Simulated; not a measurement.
Species: C$_{6}$H$_{13}$N, charge 0, multiplicity 1. 
Geometry from a B3LYP-D3(BJ)/def2-TZVP optimisation:
```
C
H 1 1.1033
N 1 1.4645 2 112.15
H 3 1.0140 1 110.63 2 -59.26
H 3 1.0140 4 107.10 1 -120.65
C 1 1.5276 2 107.49 3 -120.54
H 6 1.0946 1 109.71 2 61.24
H 6 1.0947 7 106.79 1 -116.88
C 1 1.5276 2 107.49 6 -118.91
H 9 1.0946 1 109.71 2 -61.24
H 9 1.0947 10 106.79 1 116.88
C 6 1.5291 7 110.29 8 -119.61
H 12 1.0925 6 110.00 7 59.60
H 12 1.0958 13 106.50 6 118.47
C 9 1.5291 10 110.29 11 119.61
H 15 1.0925 9 110.00 10 -59.60
H 15 1.0958 16 106.50 9 -118.47
C 15 1.5297 16 110.35 17 -118.35
H 18 1.0928 15 110.29 16 60.27
H 18 1.0956 19 106.68 12 -118.37
```
Charge 0, spin multiplicity 1.

Total electronic energies in hartree. Cores are frozen in the correlated levels unless marked. Spin-orbit coupling is left out. No relativistic terms. Basis-set limits of correlation are two-point, X^-3; Hartree-Fock from the larger set. [CCSD(T)-MP2]/basis is that difference in the basis named.

```
level                                                                 program  energy (Eh)
-------------------------------------------------------------  --------------  -----------
HF/cc-pVDZ                                                            unnamed   -289.25470
HF/aug-cc-pVQZ                                                        unnamed   -289.35368
RI-HF/aug-cc-pVTZ                                                     unnamed   -289.33655
RI-HF/aug-cc-pVQZ                                                     unnamed   -289.35356
RI-HF/cc-pVQZ                                                         unnamed   -289.35265
PBE0/def2-TZVPD                                                       unnamed   -290.98161
HSE06-D4/def2-TZVPD                                           unnamed + dftd4   -290.97720
CAM-B3LYP/def2-TZVPD                                                  unnamed   -291.16946
PBE-QIDH/def2-TZVPD                                                   unnamed   -290.93727
MP2/6-31G                                                             unnamed   -289.76108
RI-MP2/CBS(cc-pVTZ,cc-pVQZ)                                           unnamed    -290.7422
SCS-MP2/6-31G                                                         unnamed   -289.76531
SCS-MP2/cc-pVTZ                                                       unnamed   -290.58760
CCSD(T) with core electrons/cc-pwCVTZ                                 unnamed   -291.06274
RI-MP2/CBS(aug-cc-pVTZ,aug-cc-pVQZ)+[CCSD(T)-MP2]/aug-cc-pVTZ         unnamed    -290.8605
```

Totals of different functionals don't rank their quality; only differences between species are comparable.
